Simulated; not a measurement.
Which method gave which barrier?

Saddle point of CH₄BF₂N, singlet (BHF₂ ([F][BH][F]) + CH₃N ([CH2][NH]) → CH₄BF₂N ([CH3][NH][B]([F])[F]); bonds formed: H2–C6; dative contacts that become bonds: B1–N5; bonds broken: B1–H2), PBE0-D4/def2-TZVP structure:

```xyz
9
angstrom
B -0.4926 -0.8106 0.1574
H 0.7239 -0.9414 0.5463
F -0.7560 -1.6652 -0.8582
F -1.3103 -0.8202 1.2489
N -0.5652 0.7859 -0.4006
C 0.7360 0.6824 -0.3142
H -0.9532 1.3604 0.3415
H 1.3530 1.2514 0.3852
H 1.2644 0.1572 -1.1062
```

Basis: def2-TZVPP, with def2-QZVPP for the basis limit; cores frozen in the correlated methods. B3LYP uses VWN-RPA correlation. Extrapolation: Hartree–Fock as exp(−7.88 √X), correlation as X^−2.97. Four methods, as single points on the PBE0-D4 structures, gave these electronic barriers from the start structure: 127.4, 148.0, 157.4, 172.7 kJ/mol.

Task: The methods were, in alphabetical order, B3LYP-D4, BHLYP-D4, HF, PBE-D4. Which gave which? (Judge from chemistry; the calculation decides.)

Result: The calculation gives: PBE-D4 127.4; B3LYP-D4 148.0; BHLYP-D4 157.4; HF 172.7 kJ/mol. For comparison, CCSD(T) at an estimated basis limit (MP2 extrapolated from triple and quadruple zeta, plus CCSD(T) − MP2 in triple zeta) gives 156.3 kJ/mol.

The T1 diagnostic stays at or below 0.016.

Labels in which every atom is bracketed show which atoms are joined, not bond orders.

For scale, one of the runs: CCSD(T)/def2-TZVPP, 211 basis functions (an equivalent command: `dft run in.yaml --threads 4`). Time: 77 s of wall clock on 4 CPU threads; the host was shared. Peak host memory: 3.3 GiB.
